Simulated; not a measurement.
Program: an electronic-structure code.

The input (input.yaml):

```yaml
crystal:
  periodic: [false, false, false]
  atoms:
    - { symbol: Ta, position_ang: [-0.257655, 0.011979, 0.284582] }
    - { symbol: O, position_ang: [1.56258, -0.628023, 0.011106] }
    - { symbol: H, position_ang: [2.298644, 0.006584, -0.052672] }
    - { symbol: "N", position_ang: [-0.827131, 0.27502, 2.179249] }
    - { symbol: H, position_ang: [-1.253381, -0.447883, 2.764957] }
    - { symbol: H, position_ang: [-0.668628, 1.135206, 2.710988] }
    - { symbol: O, position_ang: [-1.486951, 0.567828, -1.150845] }
    - { symbol: H, position_ang: [-2.194723, -0.049799, -1.406945] }
    - { symbol: O, position_ang: [0.346145, 1.851285, 0.189426] }
    - { symbol: H, position_ang: [-0.070045, 2.616582, -0.246071] }
    - { symbol: O, position_ang: [-1.012199, -1.74933, 0.241475] }
    - { symbol: H, position_ang: [-1.528372, -2.542611, 0.048673] }
    - { symbol: H, position_ang: [3.633366, -2.812483, 1.074564] }
    - { symbol: H, position_ang: [-0.107655, 0.111979, 0.284582] }
basis:
  gaussian: { orbitals: def2-SVP }
hamiltonian:
  xc: pbe
  dispersion: d4
neb:
  order_check: false
  images: 7
  f_tol: 0.03
  max_iterations: 8
  final_atoms:
    - { symbol: Ta, position_ang: [-0.44579276, -0.38032622, 0.16390242] }
    - { symbol: O, position_ang: [1.94059076, 0.32558349, 0.24222413] }
    - { symbol: H, position_ang: [1.71312213, 0.13116068, 1.20288344] }
    - { symbol: "N", position_ang: [0.13312804, -0.36610166, 2.15123013] }
    - { symbol: H, position_ang: [0.40228965, -1.18425161, 2.70406785] }
    - { symbol: H, position_ang: [-0.16758201, 0.39146404, 2.77915999] }
    - { symbol: O, position_ang: [-0.21714687, -0.85855276, -1.68445292] }
    - { symbol: H, position_ang: [0.26119615, -1.53118411, -2.19337971] }
    - { symbol: O, position_ang: [-0.44034117, 1.55294302, 0.1209797] }
    - { symbol: H, position_ang: [0.36623524, 2.09672846, 0.04858177] }
    - { symbol: O, position_ang: [-2.24801358, -0.99001283, 0.38357869] }
    - { symbol: H, position_ang: [-2.76488459, -1.0003951, 1.20640667] }
    - { symbol: H, position_ang: [0.61900266, -1.83504284, 0.37344216] }
    - { symbol: H, position_ang: [2.46239436, -0.45631257, -0.02242233] }
  initial_path: idpp
```

Command:

```bash
$ dft run input.yaml --threads 4 --pin off --max-ram 5120MiB --backend cpu --events-out ev --progress --plain --runs-dir out
```

Task: Is this a sound run?

Result: The last atom was typed 0.18 Å from the first. The program accepted the input, but its numbers aren't properties of this system. The run was cut off at its time limit.

```
WARN: NEB end point (image 0): max|allowed force component| = 4.803e3 eV/Å (the criterion of neb.relax_end_points is 1.000e-2). That is over neb.f_tol: it is no minimum, so the barrier can be far off. Relax it first
NEB end point (image 8): max|allowed force component| = 2.327e-2 eV/Å (the criterion of neb.relax_end_points is 1.000e-2)
NEB iter   1: max|band force component| = 4.839e2 eV/Å  barrier→ = 0.0000 eV  barrier← = 790.0987 eV  Δτ_max = 0.2000 Å  (937 SCF iters)
NEB iter   2: max|band force component| = 1.891e2 eV/Å  barrier→ = 0.0000 eV  barrier← = 790.0987 eV  Δτ_max = 0.2000 Å  (507 SCF iters)
NEB iter   3: max|band force component| = 1.045e2 eV/Å  barrier→ = 0.0000 eV  barrier← = 790.0987 eV  Δτ_max = 0.2000 Å  (485 SCF iters)
Error: SIGTERM received: run cancelled behind 554 evaluations of the mean field
```

Run time: the PBE-D4/def2-SVP path search behind this (14 atoms in its input) was stopped at its time limit after 90 s of wall time on 4 threads of Arm Neoverse V2, with a peak memory of 0.35 GiB. The host was shared, and the program was a development build.
